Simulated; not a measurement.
Species: Lr+. Configuration: [Hg] 5f14 6p4 7s2 6f2 (not the ground configuration).

All-electron calculation, scalar-relativistic Kohn-Sham, HCTH/407, spin-polarised, spherical densities, finite nucleus; open shells are filled with parallel spins first (spin-orbit coupling, left out, can overturn this in heavy ions); Fermi nuclear charge, rms radius 5.95 fm (estimated from 0.836 A^(1/3) + 0.57 fm). Program: a radial shooting solver on a logarithmic mesh with Libxc functionals.

Energy parts (hartree):
part                       energy
total                 -37506.5673
kinetic                46609.1349
electron-nucleus      -97161.2646
Hartree                13645.1480
exchange-correlation    -599.5856

Orbitals (lengths in bohr, moments of r in powers of bohr; r(90%) holds 90 % of the orbital's charge):
[
 {"orbital": "1s up", "occ.": "1", "eigenvalue (hartree)": "-5649.535", "<r^4>": "1.046e-07", "<r>": "0.01143", "<r^2>": "0.0001870", "r(90%)": "0.0215"},
 {"orbital": "1s down", "occ.": "1", "eigenvalue (hartree)": "-5649.530", "<r^4>": "1.046e-07", "<r>": "0.01143", "<r^2>": "0.0001870", "r(90%)": "0.0215"},
 {"orbital": "2s up", "occ.": "1", "eigenvalue (hartree)": "-1106.898", "<r^4>": "0.00001345", "<r>": "0.04791", "<r^2>": "0.002748", "r(90%)": "0.0753"},
 {"orbital": "2s down", "occ.": "1", "eigenvalue (hartree)": "-1106.896", "<r^4>": "0.00001345", "<r>": "0.04791", "<r^2>": "0.002748", "r(90%)": "0.0753"},
 {"orbital": "2p up", "occ.": "3", "eigenvalue (hartree)": "-877.4156", "<r^4>": "0.00001402", "<r>": "0.04633", "<r^2>": "0.002640", "r(90%)": "0.0760"},
 {"orbital": "2p down", "occ.": "3", "eigenvalue (hartree)": "-877.4117", "<r^4>": "0.00001402", "<r>": "0.04633", "<r^2>": "0.002640", "r(90%)": "0.0760"},
 {"orbital": "3s up", "occ.": "1", "eigenvalue (hartree)": "-290.0274", "<r^4>": "0.0004733", "<r>": "0.1241", "<r^2>": "0.01768", "r(90%)": "0.183"},
 {"orbital": "3s down", "occ.": "1", "eigenvalue (hartree)": "-290.0251", "<r^4>": "0.0004733", "<r>": "0.1241", "<r^2>": "0.01768", "r(90%)": "0.183"},
 {"orbital": "3p up", "occ.": "3", "eigenvalue (hartree)": "-227.8763", "<r^4>": "0.0006251", "<r>": "0.1311", "<r^2>": "0.01998", "r(90%)": "0.196"},
 {"orbital": "3p down", "occ.": "3", "eigenvalue (hartree)": "-227.8738", "<r^4>": "0.0006251", "<r>": "0.1311", "<r^2>": "0.01998", "r(90%)": "0.196"},
 {"orbital": "3d up", "occ.": "5", "eigenvalue (hartree)": "-183.1622", "<r^4>": "0.0004918", "<r>": "0.1201", "<r^2>": "0.01683", "r(90%)": "0.186"},
 {"orbital": "3d down", "occ.": "5", "eigenvalue (hartree)": "-183.1598", "<r^4>": "0.0004918", "<r>": "0.1201", "<r^2>": "0.01683", "r(90%)": "0.186"},
 {"orbital": "4s up", "occ.": "1", "eigenvalue (hartree)": "-79.27507", "<r^4>": "0.009049", "<r>": "0.2657", "<r^2>": "0.07970", "r(90%)": "0.380"},
 {"orbital": "4s down", "occ.": "1", "eigenvalue (hartree)": "-79.27147", "<r^4>": "0.009049", "<r>": "0.2657", "<r^2>": "0.07969", "r(90%)": "0.380"},
 {"orbital": "4p up", "occ.": "3", "eigenvalue (hartree)": "-59.05988", "<r^4>": "0.01347", "<r>": "0.2915", "<r^2>": "0.09647", "r(90%)": "0.420"},
 {"orbital": "4p down", "occ.": "3", "eigenvalue (hartree)": "-59.05590", "<r^4>": "0.01347", "<r>": "0.2915", "<r^2>": "0.09646", "r(90%)": "0.420"},
 {"orbital": "4d up", "occ.": "5", "eigenvalue (hartree)": "-42.00929", "<r^4>": "0.01643", "<r>": "0.3009", "<r^2>": "0.1040", "r(90%)": "0.443"},
 {"orbital": "4d down", "occ.": "5", "eigenvalue (hartree)": "-42.00498", "<r^4>": "0.01643", "<r>": "0.3009", "<r^2>": "0.1040", "r(90%)": "0.443"},
 {"orbital": "4f up", "occ.": "7", "eigenvalue (hartree)": "-25.08765", "<r^4>": "0.01608", "<r>": "0.2892", "<r^2>": "0.09689", "r(90%)": "0.442"},
 {"orbital": "4f down", "occ.": "7", "eigenvalue (hartree)": "-25.08361", "<r^4>": "0.01608", "<r>": "0.2892", "<r^2>": "0.09687", "r(90%)": "0.442"},
 {"orbital": "5s up", "occ.": "1", "eigenvalue (hartree)": "-19.29041", "<r^4>": "0.1426", "<r>": "0.5349", "<r^2>": "0.3199", "r(90%)": "0.753"},
 {"orbital": "5s down", "occ.": "1", "eigenvalue (hartree)": "-19.28271", "<r^4>": "0.1426", "<r>": "0.5349", "<r^2>": "0.3199", "r(90%)": "0.753"},
 {"orbital": "5p up", "occ.": "3", "eigenvalue (hartree)": "-12.73865", "<r^4>": "0.2475", "<r>": "0.6100", "<r^2>": "0.4176", "r(90%)": "0.866"},
 {"orbital": "5p down", "occ.": "3", "eigenvalue (hartree)": "-12.73233", "<r^4>": "0.2470", "<r>": "0.6098", "<r^2>": "0.4174", "r(90%)": "0.865"},
 {"orbital": "5d up", "occ.": "5", "eigenvalue (hartree)": "-6.81116", "<r^4>": "0.4662", "<r>": "0.7012", "<r^2>": "0.5582", "r(90%)": "1.02"},
 {"orbital": "5d down", "occ.": "5", "eigenvalue (hartree)": "-6.80140", "<r^4>": "0.4618", "<r>": "0.7002", "<r^2>": "0.5562", "r(90%)": "1.01"},
 {"orbital": "6s up", "occ.": "1", "eigenvalue (hartree)": "-3.57275", "<r^4>": "3.170", "<r>": "1.158", "<r^2>": "1.494", "r(90%)": "1.64"},
 {"orbital": "6s down", "occ.": "1", "eigenvalue (hartree)": "-3.51157", "<r^4>": "3.131", "<r>": "1.153", "<r^2>": "1.483", "r(90%)": "1.63"},
 {"orbital": "6p up", "occ.": "3", "eigenvalue (hartree)": "-2.00714", "<r^4>": "7.826", "<r>": "1.438", "<r^2>": "2.315", "r(90%)": "2.06"},
 {"orbital": "6p down", "occ.": "1", "eigenvalue (hartree)": "-1.93034", "<r^4>": "7.978", "<r>": "1.441", "<r^2>": "2.327", "r(90%)": "2.07"},
 {"orbital": "5f up", "occ.": "7", "eigenvalue (hartree)": "-1.41218", "<r^4>": "2.272", "<r>": "0.9573", "<r^2>": "1.094", "r(90%)": "1.50"},
 {"orbital": "5f down", "occ.": "7", "eigenvalue (hartree)": "-1.37948", "<r^4>": "2.186", "<r>": "0.9480", "<r^2>": "1.072", "r(90%)": "1.48"},
 {"orbital": "7s up", "occ.": "1", "eigenvalue (hartree)": "-0.72324", "<r^4>": "100.2", "<r>": "2.735", "<r^2>": "8.343", "r(90%)": "3.90"},
 {"orbital": "7s down", "occ.": "1", "eigenvalue (hartree)": "-0.69517", "<r^4>": "111.3", "<r>": "2.793", "<r^2>": "8.731", "r(90%)": "4.03"},
 {"orbital": "6f up", "occ.": "2", "eigenvalue (hartree)": "-0.12315", "<r^4>": "2464", "<r>": "5.813", "<r^2>": "38.75", "r(90%)": "8.69"}
]

The highest occupied level is 6f up at -3.351 eV. Spin moment in Bohr magnetons: 4. The electron density at the nucleus is 1.781e+07 e/bohr^3 (large components only). Summed over all electrons, <r^2> = 134.2 bohr^2, which gives a Langevin (diamagnetic) susceptibility term of -106 x 10^-6 cm^3/mol. The spin density at the nucleus is -32.54 e/bohr^3 (1s -10.85, 2s 3.16, 3s 3.22, 4s 0.11, 5s 8.17, 6s -82.49, 7s 46.14).

Run on one thread of a shared host, so times are rough (AMD EPYC 7R43 64-Core Processor): 3.5 s of CPU time, 3.5 s wall, 167 iterations on 2398 mesh points.

Empty levels of this run are not shown, since the potential may be unsettled where no density lies.
